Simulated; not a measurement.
The numbers below are computed, except where a source is named.
Species: Pb+. Configuration: [Hg] 6p1 (the NIST ground configuration).

Level of theory: scalar-relativistic Kohn-Sham, BLYP, spin-polarised, spherical densities, finite nucleus; open shells are filled with parallel spins first (spin-orbit coupling, left out, can overturn this in heavy ions); Fermi nuclear charge, rms radius 5.5012 fm (a radial shooting solver on a logarithmic mesh with Libxc functionals).

Energy parts (hartree):
total: -20876.8885
kinetic: 23579.9670
electron-nucleus: -52085.6854
Hartree: 8015.9881
exchange-correlation: -387.1582

Orbitals (lengths in bohr, moments of r in powers of bohr):
| orbital | occ. | eigenvalue (hartree) | <1/r> |
|---|---|---|---|
| 1s up | 1 | -3237.241 | 101.3 |
| 1s down | 1 | -3237.241 | 101.3 |
| 2s up | 1 | -579.3044 | 23.79 |
| 2s down | 1 | -579.3042 | 23.79 |
| 2p up | 3 | -497.1853 | 20.91 |
| 2p down | 3 | -497.1851 | 20.91 |
| 3s up | 1 | -139.2692 | 8.817 |
| 3s down | 1 | -139.2690 | 8.817 |
| 3p up | 3 | -115.7097 | 7.980 |
| 3p down | 3 | -115.7095 | 7.980 |
| 3d up | 5 | -91.61555 | 7.489 |
| 3d down | 5 | -91.61531 | 7.489 |
| 4s up | 1 | -31.73270 | 3.798 |
| 4s down | 1 | -31.73229 | 3.798 |
| 4p up | 3 | -24.00804 | 3.414 |
| 4p down | 3 | -24.00760 | 3.414 |
| 4d up | 5 | -15.04975 | 3.069 |
| 4d down | 5 | -15.04925 | 3.069 |
| 4f up | 7 | -5.15872 | 2.675 |
| 4f down | 7 | -5.15814 | 2.675 |
| 5s up | 1 | -5.57103 | 1.598 |
| 5s down | 1 | -5.56988 | 1.598 |
| 5p up | 3 | -3.42958 | 1.366 |
| 5p down | 3 | -3.42842 | 1.366 |
| 5d up | 5 | -1.05315 | 1.008 |
| 5d down | 5 | -1.04903 | 1.011 |
| 6s up | 1 | -0.71202 | 0.5655 |
| 6s down | 1 | -0.69383 | 0.5686 |
| 6p up | 1 | -0.37119 | 0.4165 |
| 6p down | 0 | -0.35135 | 0.4135 |

The highest occupied level is 6p up at -10.101 eV. For comparison, the ionisation energy in NIST's Atomic Spectra Database is 15.032 eV (measured). In exact Kohn-Sham theory the highest level is minus the ionisation energy, but local and semilocal functionals leave it too shallow, through self-interaction and a potential that decays too fast; potentials with the right tail come closer. The spin density at the nucleus is -4.710 e/bohr^3 (1s -0.247, 2s 0.095, 3s 0.086, 4s 0.028, 5s 0.254, 6s -4.926). The density falls to 0.001 e/bohr^3 at r = 4.23 bohr. The electron density at the nucleus is 2.957e+06 e/bohr^3 (large components only).

The calculation behind this took 0.32 s of wall time on one thread (processor not recorded).
